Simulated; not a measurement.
Reactions of `CNC(C)C`.

Calculated with an electronic-structure code (gas phase, PBE0-D4/def2-TZVP geometries, no zero-point term in ΔE). CCSD(T)/CBS is the MP2 limit (def2-TZVPP, def2-QZVPP) plus CCSD(T) − MP2 in def2-TZVPP, frozen cores. This one scheme is used for every species, atoms too. DFT in def2-TZVPP. Open shells (•) are unrestricted, without spin–orbit coupling. Spin–orbit coupling would lower the free atoms: a little for C. For Br, Ga outer-core shells are correlated without core-valence functions, so the limit isn't a true one: a few kJ/mol of doubt a bond, and 10 to 20 or more in all where bonds break to atoms. Scalar relativity is left out up to krypton. Each species was taken in one conformer, which may not be the lowest.

| reaction | CCSD(T)/CBS(def2) (eV) |
| --- | --- |
| `CNC(C)C` + `[OH][Ga]([Br])[O][SiH3]` → `CC(C)[O][Ga]([Br])[O][SiH3]` + CH₃NH₂ | 0.14 |
| `CNC(C)C` → 4 C• + 11 H• + N• | ? |
| `CNC(C)C` → `CCC(C)N` | -0.32 |
| `CNC(C)C` + `CO[SiH2]N` → `CN[SiH2]OC` + ethylmethylamine | 0.50 |
| `CNC(C)C` → `[CH2]` (triplet) + `CC(C)N` | 4.17 |

Problem. Fill in the missing values. (Best estimate.)

Solution. Computed: `CNC(C)C` → 4 C• + 11 H• + N•: +63.41 eV.

Largest T1 diagnostic: 0.012, for `[OH][Ga]([Br])[O][SiH3]`.

Wall times of runs on species here: PBE0-D4/def2-TZVP vibrational analysis (7 runs), 1.9 s to 4 min each. They ran on 2 to 4 threads of various AMD EPYC, Arm Neoverse and Intel Xeon processors (where recorded), plus one NVIDIA H100 GPU for one of the runs. Some shared hosts and GPUs; development build.
